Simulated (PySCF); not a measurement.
Species: C₇H₁₁NSi₂.
SMILES with atom numbers: `[cH:1]1[cH:2][cH:3][c:4]([SiH:5]2[CH2:6][SiH2:7][CH2:8]2)[n:9][cH:10]1` (hydrogens: H11 on C1; H12 on C2; H13 on C3; H14 on Si5; H15, H16 on C6; H17, H18 on Si7; H19, H20 on C8; H21 on C10)

Level: PBE0/pcSseg-1 in PySCF, non-relativistic, on one gas-phase PBE0-D3(BJ)/def2-SVP geometry that isn't relaxed in the solvent. The solvent is an IEF-PCM continuum (van der Waals radii × 1.2). Only the electrostatic response of the medium enters.

Gas phase at PBE0/pcSseg-1: HOMO -7.08 eV, LUMO -1.05 eV, dipole 1.89 D.

Q: What does the continuum do to the energy, the frontier levels and the dipole at PBE0/pcSseg-1 in chloroform and acetone?

A: 
| solvent | ε | E(solvent) − E(gas) (kcal/mol) | polarisation term (kcal/mol) | distortion of the solute (kcal/mol) | HOMO (eV) | LUMO (eV) | dipole (D) |
| --- | --- | --- | --- | --- | --- | --- | --- |
| chloroform | 4.711 | -3.36 | -3.82 | 0.46 | -7.16 | -1.04 | 2.49 |
| acetone | 20.49 | -4.64 | -5.56 | 0.92 | -7.20 | -1.06 | 2.76 |

Polarisation term: ½ Σ q·V over the induced surface charges. Distortion: the rise of the solute's own energy as its density leaves the gas-phase optimum. From chloroform to acetone the lowering changes by a factor 1.38, Onsager's factor (ε − 1)/(2ε + 1) by 1.30 and ε itself by 4.3.

Q: Which radius a makes the point-dipole formula ΔE = −[(ε − 1)/(2ε + 1)]·μ²/a³ give the value in acetone, with the gas-phase dipole?

A: μ = 0.744 au and |ΔE| = 0.00740 Eh give a = 1.73 Å; the farthest nucleus lies 4.52 Å from the centroid of the nuclei, so such a sphere wouldn't even hold the nuclei. The formula assumes a rigid point dipole at the centre of a sphere.

Q: Which Hirshfeld charges (PBE0/pcSseg-1) respond most in acetone (means over atoms taken as equivalent)?

A: 
```
atoms                          environment  gas (e)  solvent (e)  change
   N9               pyridine-type nitrogen   -0.157       -0.188  -0.031
  H12                    aromatic hydrogen   +0.058       +0.070  +0.012
  H11                    aromatic hydrogen   +0.056       +0.067  +0.011
  H14                        Si–H hydrogen   -0.074       -0.083  -0.009
   C4          substituted aromatic carbon   -0.032       -0.039  -0.007
  H13                    aromatic hydrogen   +0.049       +0.056  +0.007
  Si5                          SiH silicon   +0.354       +0.347  -0.007
  C10  aromatic CH next to a ring nitrogen   +0.016       +0.009  -0.007
```

Q: Which Mayer bond orders change most in acetone?

A: 
```json
{"bond": "C4–N9", "length (Å)": "1.343", "gas": "1.371", "solvent": "1.349", "change": "-0.022"}
{"bond": "C3–C4", "length (Å)": "1.403", "gas": "1.352", "solvent": "1.366", "change": "+0.014"}
{"bond": "N9–C10", "length (Å)": "1.329", "gas": "1.507", "solvent": "1.494", "change": "-0.013"}
{"bond": "Si5–C6", "length (Å)": "1.909", "gas": "0.898", "solvent": "0.910", "change": "+0.012"}
{"bond": "C8–Si5", "length (Å)": "1.909", "gas": "0.902", "solvent": "0.913", "change": "+0.011"}
{"bond": "C10–C1", "length (Å)": "1.395", "gas": "1.389", "solvent": "1.400", "change": "+0.011"}
{"bond": "Si5–H14", "length (Å)": "1.491", "gas": "0.953", "solvent": "0.947", "change": "-0.006"}
{"bond": "C10–H21", "length (Å)": "1.097", "gas": "0.969", "solvent": "0.964", "change": "-0.005"}
```

Q: How do the nuclear quadrupole coupling constants eQVzz/h respond in acetone?

A: 
```json
{"nucleus": "14N at N9", "Q (barn)": "0.02044", "gas (MHz)": "-5.59", "solvent (MHz)": "-5.37", "η gas": "0.37", "η solvent": "0.35"}
```

Time: 62 s; peak memory 1.4 GiB. Hardware: one thread of an Arm Neoverse V1, no GPU, shared host. This is the whole shielding run at PBE0/pcSseg-1 in acetone, SCF included.

Shape of the structure used: `[cH:1]1[cH:2][cH:3][c:4]([SiH:5]2[CH2:6][SiH2:7][CH2:8]2)[n:9][cH:10]1`: C3–C4–Si5–C6 45°.
